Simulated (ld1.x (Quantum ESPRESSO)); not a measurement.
# How hard is this P (Z = 15) ultrasoft potential?

```
Element                 : phosphorus (P)
Generator               : ld1.x (Quantum ESPRESSO) 7.5
Type                    : ultrasoft
Functional              : PBE
Relativity              : non-relativistic
Frozen core             : [Ne]
Valence charge          : 5
Reference configuration : 3s2 3p3
Partial waves           : 3s (bound): rcut 1.40, rcutus 1.60 bohr; 3s channel at 2.35 Ry: rcut 1.40, rcutus 1.60 bohr; 3p (bound): rcut 1.35, rcutus 1.75 bohr; 3p channel at -0.05 Ry: rcut 1.35, rcutus 1.75 bohr
Local potential         : all-electron potential smoothed inside 1.50 bohr (lloc = -1)
Core correction         : Bessel-smoothed model core inside 0.95 bohr
Augmentation charge     : PSQ, radius 1.05 bohr
```

The pseudo-atom Hamiltonian at the reference potential is diagonalised in spherical Bessel functions j_l(qr) that vanish at 20 bohr, with q² up to the cutoff. All-electron valence levels (Ry): 3s -1.0213, 3p -0.4055.

Question: How do the lowest levels (Ry) of each channel move with the cutoff, and are there ghosts?

Answer:

```tsv
cutoff (Ry)	s #1	s #2	p #1	d #1	f #1	f #2	Σ f·Δε (mRy)
8	-1.0099	-0.0265	-0.3936	0.0642	0.1144	0.2425	58.6
10	-1.0155	-0.0270	-0.4002	0.0642	0.1144	0.2425	27.7
12	-1.0190	-0.0273	-0.4031	0.0641	0.1144	0.2425	12.0
15	-1.0206	-0.0275	-0.4047	0.0641	0.1144	0.2425	4.1
18	-1.0210	-0.0275	-0.4051	0.0641	0.1144	0.2425	1.9
21	-1.0210	-0.0276	-0.4053	0.0641	0.1144	0.2425	1.2
25	-1.0211	-0.0276	-0.4055	0.0641	0.1144	0.2425	0.7
30	-1.0212	-0.0276	-0.4055	0.0640	0.1144	0.2425	0.3
35	-1.0213	-0.0276	-0.4055	0.0640	0.1144	0.2425	0.2
400	-1.0213	-0.0276	-0.4056	0.0640	0.1144	0.2425	0.0
```

Result: no extra level below or beside the all-electron valence levels (s, p, d, f tested); 10 mRy is reached at 15 Ry and 1 mRy at 25 Ry.

Cost: the calculation behind this took 1 s of wall time on one thread (processor not recorded).
